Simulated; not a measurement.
Consider the silylene formation by 1,1-elimination: `O[SiH](F)[SiH2][SiH3]` → `O[SiH2][SiH3]` + `F[SiH]`.

Computed with an electronic-structure code on PBE0-D4/def2-TZVP structures; ΔE is electronic, products minus reactants. CBS: MP2 limit from def2 TZ/QZ plus the TZ coupled-cluster correction, frozen cores. This one scheme is used for every species. Functionals use def2-TZVPP. B3LYP here is the variant with VWN-RPA as its local correlation; programs differ in this. One conformer a species, not always the lowest.

Task: Is it downhill or uphill in electronic energy at CCSD(T)/CBS, and by how much? (An estimate is asked.)

Result: the program gave: Uphill: ΔE = +235.1 kJ/mol.

Task: What do these levels give: LDA (SPW92), r2SCANh-D4, CAM-B3LYP-D4, ωB97M-V, B3LYP, r2SCANh? (Estimate.)

Result: Computed: LDA (SPW92) 267.9, r2SCANh-D4 259.8, CAM-B3LYP-D4 233.0, ωB97M-V 223.9, B3LYP 213.6, r2SCANh 257.0 kJ/mol.

Task: What do rigid-rotor, harmonic-oscillator terms from PBE0-D4/def2-TZVP frequencies (298.15 K, 1 bar) make of the CCSD(T)/CBS value? (Estimate.)

Result: Computed: ΔZPE = -11.3 kJ/mol, ΔH = +225.7 kJ/mol, ΔS = 156 J/(mol·K), ΔG = +179.1 kJ/mol. Modes under 50 cm⁻¹ make the entropy rough.

Largest T1 diagnostic among the species: 0.015.

Leaving LDA and LC-ωPBE aside and taking each functional with its dispersion term where it has one, the values, not all of them listed here, spread over 44.4 kJ/mol, from BLYP-D4 to r2SCAN0-D4. LDA lies +33.5 kJ/mol from PBE without D4. From BLYP to BHLYP (50 % exact exchange), in def2-TZVPP and without D4, ΔE moves by +27.4 kJ/mol.

Wall-clock times of runs on species here (3 to 12 atoms): BLYP-D4/def2-TZVPP single point (3 runs), 0.4 to 2.3 s each on 2 to 4 threads; LC-wPBE/def2-TZVPP single point, 3 s on 4 threads; r2SCAN0-D4/def2-TZVPP single point (3 runs), 1.3 to 5.5 s each on 2 to 4 threads; PBE0-D4/def2-TZVP vibrational analysis (3 runs), 3.7 s to 2.5 min each on 2 to 4 threads. They ran on AMD EPYC 7R13 or Intel Xeon Platinum 8375C (where recorded). Some hosts were shared, so the times are rough. The program was a development build.
